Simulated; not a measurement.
All-electron atom: Gd2+ in [Xe] 4f7 5d1.

Calculated with a radial shooting solver on a logarithmic mesh with Libxc functionals: Dirac Kohn-Sham, BLYP, spin-unpolarised, spherical densities, finite nucleus; open shells are shared between the two j in proportion to 2j + 1; Fermi nuclear charge, rms radius 5.1569 fm.

Energy parts (eV):
part                      energy
total                 -306927.17
kinetic                334658.28
electron-nucleus      -753059.81
Hartree                118285.31
exchange-correlation    -6810.94

Orbitals (lengths in bohr, moments of r in powers of bohr; <r^-3> diverges for s and p1/2; r(90%) holds 90 % of the orbital's charge):
orbital  occ.  eigenvalue (eV)      <r>      <r^2>  <r^-3>  r(90%)  small-component weight
1s1/2       2        -50062.09  0.02191  0.0006549       -  0.0396                5.68e-02
2s1/2       2        -8273.505  0.09275    0.01022       -   0.144                1.26e-02
2p1/2       2        -7857.878  0.07745   0.007416       -   0.128                1.26e-02
2p3/2       4        -7161.777  0.08429   0.008650    9906   0.137                1.17e-02
3s1/2       2        -1844.526   0.2440    0.06817       -   0.358                3.97e-03
3p1/2       2        -1664.211   0.2336    0.06349       -   0.351                3.92e-03
3p3/2       4        -1521.442   0.2467    0.07056    2100   0.369                3.66e-03
3d3/2       4        -1209.675   0.2187    0.05633   352.7   0.341                3.54e-03
3d5/2       6        -1178.566   0.2228    0.05831   313.6   0.347                3.47e-03
4s1/2       2        -382.2459   0.5528     0.3451       -   0.794                1.27e-03
4p1/2       2        -312.0335   0.5647     0.3630       -   0.822                1.19e-03
4p3/2       4        -280.2178   0.5942     0.4018   468.8   0.864                1.10e-03
4d3/2       4        -164.4720   0.6300     0.4607   66.89   0.947                9.33e-04
4d5/2       6        -158.7202   0.6405     0.4759   58.63   0.962                9.08e-04
5s1/2       2         -63.2721    1.331      1.994       -    1.92                2.72e-04
5p1/2       2         -43.8991    1.490      2.518       -    2.18                2.17e-04
5p3/2       4         -39.5021    1.583      2.843   63.85    2.32                1.93e-04
4f5/2       3         -22.7209   0.8554     0.9567   8.286    1.46                5.38e-04
4f7/2       4         -21.9631   0.8676     0.9870   7.985    1.49                5.28e-04
5d3/2     0.4         -15.3650    2.363      6.529   4.197    3.65                8.50e-05
6s1/2       0         -15.2016    3.394      12.85       -    4.85                4.59e-05
5d5/2     0.6         -15.0136    2.413      6.798   3.615    3.72                8.15e-05
6p1/2       0         -11.2759    4.008      17.97       -    5.75                3.42e-05
6p3/2       0         -10.6985    4.192      19.65   8.640    6.01                3.21e-05

The highest occupied level is 5d5/2 at -15.014 eV. The configuration is held as typed, so some empty levels lie below it. Summed over all electrons, <r^2> = 42.82 bohr^2, which gives a Langevin (diamagnetic) susceptibility term of -33.9 x 10^-6 cm^3/mol.

The run behind this took 0.17 s on one thread (processor not recorded).
